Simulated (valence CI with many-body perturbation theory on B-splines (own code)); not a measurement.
# Hyperfine factors and g values of Bh LVII

Computed by configuration interaction combined with many-body perturbation theory (CI+MBPT): five valence electrons over a frozen Dirac-Fock core [Kr] 4d10, a basis of 7 s, 7 p, 7 d, 7 f, 4 g, 2 h functions for each j, with the one-electron correlation potential Σ1, the two-electron term Σ2, the three-electron term Σ3, Breit, model QED; selected CI, second order for the rest, scaled by the run's own slope (own B-spline code, finite nucleus).

No measured spectrum was set against this ion. As an estimate, large intervals hold to a few tenths of a per cent, small ones and those within an open d or f shell to about a per cent. Among the levels kept, up to 470 cm⁻¹ of a level comes from second order outside the variational space, and about a tenth of that is noise between levels of different J, which matters for small intervals. Only levels of the ground parity were solved; by the run's estimate the other parity begins above the list, which can be wrong where configurations are misplaced. The start configuration was taken from a lighter ion of the sequence.

A/g_I is the dipole constant over the nuclear g factor μ/I (μ in nuclear magnetons, uniformly magnetised nucleus), B/Q the quadrupole constant per barn. Both hold the static response of the core; the bare values leave it out. Large factors of s and p1/2 electrons are usually good to 5 to 10 %; those of open d and f shells near neutrality can be off by tens of per cent, and small factors of p3/2, d and f electrons come from cancelling terms and can be off by a factor of two or in sign, in half-filled shells by more. B is blank for J = 1/2, where it vanishes, and for nearly pure S terms. Energies count from the lowest level.

Levels are named by their leading jj configuration (3d3/2^4 stands for four electrons in 3d with j = 3/2), which in mixed levels can hold well under half, so a name can repeat and another be missing. Letters in brackets count levels of one name in rising energy.

```tsv
Level	E (eV)	g	A/g_I (MHz)	A/g_I bare	B/Q (MHz/b)	B/Q bare
(4f5/2^5) J=5/2	0.000	0.773	24600	23800	-25700	-23300
(4f5/2^4 4f7/2) J=7/2 [a]	28.497	0.983	16700	17000	-21300	-19400
(4f5/2^4 4f7/2) J=5/2 [a]	30.148	0.908	20100	20100	-15300	-13700
(4f5/2^4 4f7/2) J=3/2 [a]	31.176	0.830	24000	23900	-7780	-6800
(4f5/2^4 4f7/2) J=1/2	33.590	-0.010	55100	50600		
(4f5/2^4 4f7/2) J=15/2	34.258	0.986	17600	18100	6340	5030
(4f5/2^4 4f7/2) J=9/2 [a]	35.596	0.999	16800	17300	-8290	-7690
(4f5/2^4 4f7/2) J=11/2 [a]	37.197	0.992	17300	17800	-292	-526
(4f5/2^4 4f7/2) J=13/2	37.971	0.984	17700	18100	-994	-1310
(4f5/2^4 4f7/2) J=7/2 [b]	40.265	1.044	15300	16100	1920	1660
(4f5/2^4 4f7/2) J=9/2 [b]	43.360	1.049	15500	16400	17600	15700
(4f5/2^4 4f7/2) J=5/2 [b]	45.567	1.209	9650	11400	4850	4180
(4f5/2^4 4f7/2) J=11/2 [b]	47.199	1.074	15000	16100	34400	30600
(4f5/2^4 4f7/2) J=3/2 [b]	48.252	1.455	-320	2500	14900	13200
(4f5/2^4 4f7/2) J=7/2 [c]	60.898	1.223	9540	11400	37900	33700
(4f5/2^3 4f7/2^2) J=9/2 [a]	60.972	1.044	14000	14500	-17000	-15500
(4f5/2^3 4f7/2^2) J=5/2 [a]	62.430	0.918	20100	20200	-16900	-15200
(4f5/2^3 4f7/2^2) J=15/2 [a]	63.476	1.048	15300	16100	-3350	-3510
(4f5/2^3 4f7/2^2) J=7/2 [a]	63.803	1.069	12900	13500	-438	-387
(4f5/2^3 4f7/2^2) J=3/2 [a]	64.067	0.774	24700	24000	462	292
(4f5/2^3 4f7/2^2) J=11/2 [a]	64.222	1.045	14700	15400	-11400	-10400
(4f5/2^3 4f7/2^2) J=1/2	64.487	0.174	52600	49900		
(4f5/2^3 4f7/2^2) J=13/2 [a]	65.143	1.044	15200	15900	-7990	-7450
(4f5/2^3 4f7/2^2) J=17/2 [a]	65.585	1.016	16100	16700	15800	13800
(4f5/2^3 4f7/2^2) J=5/2 [b]	67.188	1.166	9320	10400	1340	1300
(4f5/2^3 4f7/2^2) J=7/2 [b]	68.175	0.975	18400	18900	-2150	-1950
(4f5/2^3 4f7/2^2) J=9/2 [b]	68.626	1.078	13600	14400	14100	12500
(4f5/2^3 4f7/2^2) J=15/2 [b]	69.470	1.002	16600	17100	3140	2770
(4f5/2^3 4f7/2^2) J=21/2	69.717	1.024	16200	16900	32800	28900
(4f5/2^3 4f7/2^2) J=19/2	69.735	1.022	16100	16700	24700	21800
(4f5/2^3 4f7/2^2) J=3/2 [b]	69.890	1.595	-8870	-5990	10300	9120
(4f5/2^3 4f7/2^2) J=9/2 [c]	70.097	1.034	15600	16300	-521	-528
(4f5/2^3 4f7/2^2) J=17/2 [b]	70.608	0.994	17200	17800	-284	-239
(4f5/2^3 4f7/2^2) J=11/2 [b]	70.767	1.001	17100	17700	-1250	-1210
(4f5/2^3 4f7/2^2) J=13/2 [b]	70.857	0.999	17400	18000	576	459
(4f5/2^3 4f7/2^2) J=13/2 [c]	71.700	1.009	16300	16800	347	322
(4f5/2^3 4f7/2^2) J=9/2 [d]	72.892	1.040	15800	16600	2290	1950
(4f5/2^3 4f7/2^2) J=11/2 [c]	72.927	1.125	12000	13100	28100	25000
(4f5/2^3 4f7/2^2) J=5/2 [c]	73.627	0.848	22900	22800	12300	10900
(4f5/2^3 4f7/2^2) J=15/2 [c]	74.917	1.060	14700	15500	9450	8000
```

Cost: the calculation behind this took 6.6 min of wall time on one thread of Intel Xeon at 2.3 GHz. The host was shared with other jobs.
